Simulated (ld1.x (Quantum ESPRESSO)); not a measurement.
Pseudopotential generation for uranium: PAW, PBE, scalar-relativistic.

U (Z = 92), PAW, made with ld1.x (Quantum ESPRESSO) 7.5 (PBE, scalar-relativistic). Core [Xe] 4f14 5d10, reference 5f3 6s2 6p6 6d1 7s1 7p1. Waves: 6s (bound): rcut 1.85, rcutus 2.35 bohr; 7s (bound): rcut 1.85, rcutus 2.35 bohr; 6p (bound): rcut 0.55, rcutus 0.75 bohr; 7p (bound): rcut 0.55, rcutus 0.75 bohr; 6d (bound): rcut 3.25, rcutus 3.65 bohr; 6d channel at 4.85 Ry: rcut 3.25, rcutus 3.65 bohr; 5f (bound): rcut 1.20, rcutus 1.35 bohr; 5f channel at 2.25 Ry: rcut 1.20, rcutus 1.35 bohr. Local part: all-electron potential smoothed inside 3.20 bohr (lloc = -1). Core correction: Bessel-smoothed model core, default radius (core density twice the valence density). Augmentation charge: BESSEL, radius 0.45 bohr.

All-electron outer shells of the reference configuration (PBE, scalar-relativistic, ld1.x):

| shell | level (eV) | outermost node (bohr) | outermost maximum (bohr) |
| --- | --- | --- | --- |
| 5p | -208.60 | 0.41 | 0.71 |
| 5d | -100.36 | 0.43 | 0.80 |
| 6s | -49.27 | 0.78 | 1.35 |
| 6p | -24.63 | 0.89 | 1.61 |
| 7s | -5.08 | 1.75 | 3.42 |
| 5f | -4.71 | 0.44 | 1.05 |
| 6d | -3.39 | 1.07 | 2.38 |
| 7p | -1.79 | 2.20 | 4.85 |

Question: Does the generator finish with these settings?

Answer: No. ld1.x (Quantum ESPRESSO) 7.5 stopped with "new_paw_hamiltonian: negative rho": the spherical valence density built from the smooth waves and the augmentation charge turned negative at some radius. The 6p radius of 0.75 bohr lies inside the outermost node of the all-electron wave at 0.89 bohr.

The run behind this lasted 1.1 s of wall time on one thread (processor not recorded).
